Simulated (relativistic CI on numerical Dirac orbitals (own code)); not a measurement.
## One change at a time: Bh49+

Base calculation: Dirac-Coulomb-Breit CI, KLI orbitals optimised for each configuration, a model potential for QED, unscaled Slater integrals.

CI space (outside the closed core [Ar] 3d10): 4s2 4p6 4d10 4f12, 4s2 4p6 4d9 4f13, 4s2 4p6 4d10 4f11 5s, 4s2 4p6 4d8 4f14, 4s2 4p6 4d10 4f10 5s2, 4s2 4p6 4d10 4f11 5p, 4s2 4p5 4d10 4f13, 4s2 4p6 4d10 4f10 5s 5p, 4s2 4p6 4d9 4f12 5s, 4s2 4p6 4d10 4f11 5d, 4s2 4p6 4d9 4f11 5s2, 4s2 4p6 4d10 4f10 5p2, 4s2 4p4 4d10 4f14, 4s2 4p6 4d10 4f10 5s 5d, 4s 4p6 4d10 4f13, 4s2 4p6 4d8 4f13 5s, 4s2 4p6 4d10 4f11 5f, 4s2 4p6 4d9 4f12 5p, 4s2 4p5 4d9 4f14, 4s2 4p6 4d10 4f11 6s, 4s2 4p6 4d10 4f11 5g, 4s2 4p6 4d10 4f11 6p, 4s2 4p6 4d8 4f13 5d, 4s2 4p5 4d10 4f12 5s, 4p6 4d10 4f14, 4s2 4p6 4d10 4f11 6d, 4s 4p6 4d9 4f14, 4s2 4p6 4d10 4f11 7s, 4s2 4p4 4d10 4f13 5s, 4s 4p5 4d10 4f14, 4s 4p6 4d10 4f12 5s, 4s 4p5 4d10 4f13 5s, 4p6 4d10 4f13 5s, 4s 4p6 4d10 4f12 6s, 4p6 4d10 4f13 5p. Levels of other configurations are missing.

The lowest level and the first level of each name with at least 55 % of one term (blank where a level has no safe partner in the second run):

| Level | Base (eV) | Shift (eV) |
| --- | --- | --- |
| 4s2 4p6 4d10 4f12 3H_6 | 0.000 | 0.000 |
| 4s2 4p6 4d10 4f12 3F_4 | 1.917 | +0.001 |
| 4s2 4p6 4d10 4f12 3P_0 | 21.917 | +0.001 |
| 4s2 4p6 4d10 4f12 3H_5 | 28.519 | -0.029 |
| 4s2 4p6 4d10 4f12 3F_3 | 31.711 | -0.028 |
| 4s2 4p6 4d10 4f12 3P_2 | 38.469 | -0.028 |
| 4s2 4p6 4d10 4f12 1I_6 | 40.086 | -0.029 |
| 4s2 4p6 4d10 4f12 3P_1 | 43.069 | -0.028 |
| 4s2 4p6 4d10 4f12 3H_4 | 59.228 | -0.058 |
| 4s2 4p6 4d10 4f12 1S_0 | 81.626 | -0.056 |
| 4s2 4p6 4d10 4f11 5s 5I°_8 | 389.054 | -0.077 |
| 4s2 4p6 4d10 4f11 5s 3I°_7 | 391.764 | -0.056 |
| 4s2 4p6 4d10 4f11 5s 3D°_3 | 406.017 | -0.146 |
| 4s2 4p6 4d10 4f11 5s 5I°_7 | 417.811 | +0.045 |

At this charge energies of transitions that change n are usually good to better than 1 %, and those within a shell (Δn = 0) to a few per cent.

(1) One thing was changed in a second run, which moved the levels as shown. Which?
A. Breit term removed
B. one mean potential for all configurations
C. configuration mixing switched off
D. QED terms removed

Answers

(1) B. One mean potential for all configurations. One potential for all configurations removes the relaxation of the orbitals, which moves whole configurations and changes the integrals a little.

LS names give the leading component of a level, which can be under half, so a name can repeat, a term be missing and a line seem to break the LS rules.

Of two timed runs behind this, the shorter needed 20 s of wall time and the longer 23 s, on one thread (processor not recorded).
